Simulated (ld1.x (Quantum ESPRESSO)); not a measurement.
**Which change was made? (At, TM)**

```json
{
  "Element": "At",
  "Generator": "ld1.x (Quantum ESPRESSO) 7.5",
  "Type": "norm-conserving Troullier–Martins (Kleinman–Bylander form)",
  "Functional": "LDA (PZ)",
  "Relativity": "scalar-relativistic",
  "Frozen core": "[Xe] 4f14 5d10",
  "Valence charge": "7",
  "Reference configuration": "6s2 6p4 (charge +1)",
  "Partial waves": "6s (bound): rc 1.80 bohr; 6p (bound): rc 2.10 bohr",
  "Local potential": "all-electron potential smoothed inside 2.00 bohr (lloc = -1)",
  "Core correction": "none"
}
```

Cutoffs, loose and tight: the cutoffs (Ry, on a coarse ladder) from which the occupation-weighted sum of valence levels, in a spherical-Bessel basis at the reference potential, stays within 10 and 1 mRy of its value at 400 Ry. They do not see the model core or the augmentation charge, which bear on the density cutoff. Test errors are all-electron minus pseudo excitation energies from the reference, over the configurations 6s2 6p5; 6s2 6p3; 6s2 6p2; 6s1 6p5; 6s2 6p4.5; 6s2 6p5.3; 6s1 6p6 (two spin-polarised tests are not counted in the largest error); variants that change the core or the reference have their own tests. The largest error is taken over the tests solved by every variant that gives reliable tests at all, those not shown here included: 6s1 6p5; 6s1 6p6; 6s2 6p4.5; 6s2 6p5.

The base gives: outcome: generated; cutoff, loose: 30 Ry; cutoff, tight: 55 Ry; bound ghosts: s, d; largest test error (meV): +21.

Question: After one change the result is: outcome: generated; cutoff, loose: 30 Ry; cutoff, tight: 55 Ry; bound ghosts: d; largest test error (meV): +21. Which change was it?
A. local potential all-electron potential smoothed inside 2.12 bohr (lloc = -1)
B. local potential all-electron potential smoothed inside 1.90 bohr (lloc = -1)
C. local potential all-electron potential smoothed inside 0.98 bohr (lloc = -1)
D. local potential all-electron potential smoothed inside 1.56 bohr (lloc = -1)

Answer: A. The others give: local potential all-electron potential smoothed inside 1.56 bohr (lloc = -1) → outcome: generated; cutoff, loose: 35 Ry; cutoff, tight: 55 Ry; bound ghosts: s, d, p; largest test error (meV): +20 | local potential all-electron potential smoothed inside 1.90 bohr (lloc = -1) → outcome: generated; cutoff, loose: 35 Ry; cutoff, tight: 55 Ry; bound ghosts: s, d; largest test error (meV): +21 | local potential all-electron potential smoothed inside 0.98 bohr (lloc = -1) → outcome: generated; cutoff, loose: 30 Ry; cutoff, tight: 40 Ry; bound ghosts: s, p, d; largest test error (meV): +21.

Cost: 5 timed runs behind this took 2.3 to 3.4 s of wall time each (median 2.4 s), on one thread (processor not recorded).
